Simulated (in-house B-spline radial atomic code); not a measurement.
Solving the quasi-particle equation for 7s up of Lv⁵⁺

Configuration [Rn] 5f14 6d10 7s1, highest spin, start PBE0; correlation leaves out the 8 deepest shells. Computed with an all-electron radial atomic-structure program (B-spline basis): all electrons, scalar-relativistic (spin-free one-electron X2C), finite nucleus, each spin shell either full or empty, empty states to l = 9 with an (l + 1/2)⁻⁴ tail; G0W0 by contour deformation at full frequency.

The configuration is carried over from the isoelectronic series.

At the mean-field level ε = -70.325 eV the matrix elements are Σx = -26.016 eV, v_xc = -22.915 eV and Σc(ε) = -1.972 eV, and the slope of the correlation self-energy is dΣc/dω = -0.0365. The quasi-particle energy solves E = ε + Σx − v_xc + Σc(E).

(1) What does the linearised equation give?

(2) How does that compare with the full solution and with static screening?

Answers

(1) Z = 1/(1 − dΣc/dω) = 1/1.0365 = 0.9648. The first-order shift is Σx − v_xc + Σc(ε) = -26.016 − (-22.915) + (-1.972) = -5.073 eV, so E ≈ ε + Z × shift = -70.325 + 0.9648 × (-5.073) = -75.219 eV.

(2) Solving the equation at full frequency dependence gives E = -75.212 eV, where Σc = -1.785 eV and the weight is 0.961; the linearised value is off by 7 meV. Leaving Z out would give -75.398 eV. Static COHSEX puts -3.973 eV in place of Σc and gives -77.399 eV, 2.19 eV deeper.

Run time: the run behind this took 4.6 s of wall time on one thread of Intel Xeon 6975P-C (Granite Rapids). The host was shared with other jobs.
